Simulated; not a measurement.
Harmonic frequencies (cm⁻¹) at PBE0-D4/def2-TZVP from the program: 7, 57, 57, 84, 84, 160, 160, 426, 757, 1190, 1190, 1191, 1191, 1277, 1292, 1486, 1487, 1494, 1494, 1494, 1494, 2966, 2969, 3016, 3016, 3016, 3016.

Each molecule was computed in one conformer, which needn't be the lowest.

**Question.** Which molecule is it?
A. `C[O][Mg][O]C`
B. `C[O][Mg][O][SiH3]`
C. `C[O][Mg][CH3]`
D. `C[N](C)[Mg][F]`

**Answer.** A.

Wall times of runs on species here: PBE0-D4/def2-TZVP vibrational analysis (4 runs), 1.8 to 2.4 min each. They ran on 2 to 4 threads of various Arm Neoverse and Intel Xeon processors (where recorded). Some shared hosts; development build.
